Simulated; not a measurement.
Nb(NHMe)4 (C4H16N4Nb). Total charge 0; doublet. Geometry r2SCAN-D4/def2-SVP.

```xyz
25

Nb    0.000    0.000    0.000
N     1.771   -0.019    0.923
C     2.181    0.717    2.105
H     2.587   -0.396    0.432
H     2.834    1.584    1.877
H     1.293    1.110    2.628
H     2.724    0.079    2.830
N    -0.251    1.573   -1.206
C     0.247    1.763   -2.557
H    -0.565    2.463   -0.809
H     1.114    2.451   -2.612
H     0.574    0.796   -2.974
H    -0.531    2.160   -3.238
N    -1.464    0.132    1.352
C    -1.537   -0.480    2.667
H    -2.386    0.471    1.061
H    -2.216   -1.355    2.706
H    -0.537   -0.833    2.971
H    -1.875    0.233    3.444
N    -0.057   -1.686   -1.069
C    -0.890   -2.001   -2.215
H     0.362   -2.537   -0.684
H    -1.733   -2.678   -1.972
H    -1.328   -1.075   -2.625
H    -0.315   -2.474   -3.035
```

In the def2 sets Nb takes a core potential; there is no spin–orbit coupling.

(1) Estimate the α-spin orbital energies around the gap (eV) with HF/def2-TZVP, PBE-D4/def2-TZVP, r2SCAN-D4/def2-TZVP, PBE0-D4/def2-SVP, BHLYP-D4/def2-TZVP.

## Answers

(1) 
```
orbital  HF/def2-TZVP  PBE-D4/def2-TZVP  r2SCAN-D4/def2-TZVP  PBE0-D4/def2-SVP  BHLYP-D4/def2-TZVP
HOMO−13        -15.43             -9.89               -10.29            -11.43              -12.99
HOMO−12        -15.38             -9.89               -10.29            -11.43              -12.97
HOMO−11        -15.04             -9.73               -10.09            -11.24              -12.72
HOMO−10        -14.75             -9.49                -9.83            -10.98              -12.44
 HOMO−9        -14.71             -9.43                -9.79            -10.92              -12.40
 HOMO−8        -13.04             -7.95                -8.24             -9.34              -10.81
 HOMO−7        -12.74             -7.65                -7.96             -9.03              -10.49
 HOMO−6        -12.69             -7.60                -7.92             -8.98              -10.45
 HOMO−5        -12.68             -7.60                -7.92             -8.98              -10.45
 HOMO−4        -10.59             -6.02                -6.27             -7.27               -8.61
 HOMO−3         -9.50             -5.07                -5.28             -6.23               -7.56
 HOMO−2         -9.20             -4.90                -5.12             -6.02               -7.33
 HOMO−1         -9.18             -4.88                -5.10             -5.99               -7.30
   HOMO         -8.60             -2.84                -3.13             -4.21               -5.81
   LUMO          2.29             -0.62                -0.51              0.37                0.87
 LUMO+1          2.52             -0.46                -0.29              0.60                1.03
 LUMO+2          2.57             -0.40                -0.14              0.63                1.08
 LUMO+3          2.61             -0.28                 0.19              0.73                1.33
 LUMO+4          3.89              0.03                 0.67              1.32                1.38
 LUMO+5          4.11              0.18                 0.74              1.35                1.40
 β HOMO         -9.41             -4.89                -5.13             -6.04               -7.39
 β LUMO          2.30             -1.48                -1.07             -0.24                0.49
```

Cost: 5 timed runs behind this (inputs of 25 atoms) took 13 to 41 s of wall time each (median 25 s), on 4 threads of Arm Neoverse V2. For example: PBE-D4/def2-TZVP single point, 13 s; PBE0-D4/def2-SVP single point, 14 s; r2SCAN-D4/def2-TZVP single point, 25 s; BHLYP-D4/def2-TZVP single point, 41 s. Launch command: `dft run in.yaml --threads 4 --pin off --events-out ev --progress --plain --max-ram 6963MiB`. Each time covers all that its run computed. The hosts were shared, and the program was a development build.
